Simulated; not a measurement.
Z-matrix (Å, degrees):
```
O
Si 1 1.6568
O 2 1.6571 1 111.89
Si 3 1.6593 2 144.21 1 77.55
O 4 1.6579 3 110.91 2 -80.33
Si 5 1.6597 4 143.26 3 31.88
O 6 1.6565 5 112.13 4 -32.36
Si 7 1.6598 6 142.47 5 85.70
O 8 1.6583 7 112.10 6 34.67
Si 9 1.6589 8 142.87 7 -86.76
O 10 1.6594 9 112.41 8 -34.95
Si 11 1.6593 10 143.28 9 80.85
O 12 1.6560 11 112.52 10 -78.29
O 10 1.6655 9 108.32 8 84.74
O 4 1.6659 5 110.20 6 -86.64
Si 15 1.6568 4 145.61 5 35.98
O 16 1.6576 15 112.68 4 82.84
O 6 1.6660 7 108.30 8 -32.70
Si 18 1.6578 6 145.23 7 89.41
O 19 1.6575 18 112.62 6 30.26
N 4 1.7144 5 106.46 6 151.01
H 21 1.0214 4 116.59 5 24.38
H 21 1.0215 22 111.16 4 -141.42
N 6 1.7153 7 106.97 8 -156.10
H 24 1.0223 6 118.01 7 -177.80
H 24 1.0224 25 110.57 6 138.37
N 2 1.7159 1 109.04 8 -144.17
H 27 1.0221 2 116.62 1 158.51
H 27 1.0222 28 110.70 2 -139.12
N 8 1.7165 9 107.06 10 155.74
H 30 1.0229 8 116.71 9 -51.51
H 30 1.0229 31 110.21 8 136.69
N 12 1.7173 13 108.24 2 148.38
H 33 1.0223 12 117.03 13 -165.87
H 33 1.0224 34 110.51 12 138.45
N 10 1.7176 9 106.81 8 -152.05
H 36 1.0222 10 117.74 9 175.25
H 36 1.0225 37 110.44 10 -138.25
N 16 1.7191 15 107.69 4 -159.70
H 39 1.0226 16 116.56 15 -165.86
H 39 1.0227 40 110.26 16 137.18
N 19 1.7197 20 107.09 16 161.77
H 42 1.0227 19 117.20 20 -55.06
H 42 1.0228 43 110.18 19 136.94
```
Charge 0, multiplicity 1.

What is the computed HOMO–LUMO gap, dipole moment, total energy, HOMO, LUMO and vertical ionisation energy (Delta-SCF) (PBE0-D3(BJ)/def2-SVP // PBE-D3(BJ)/def2-SVP run with an electronic-structure code)?


```
Quantity                                        Value
--------------------------------------  -------------
HOMO–LUMO gap                                 7.95 eV
dipole moment                                  3.09 D
total energy                            -3663.7095 Ha
HOMO                                         -7.17 eV
LUMO                                          0.78 eV
vertical ionisation energy (Delta-SCF)        8.34 eV
```
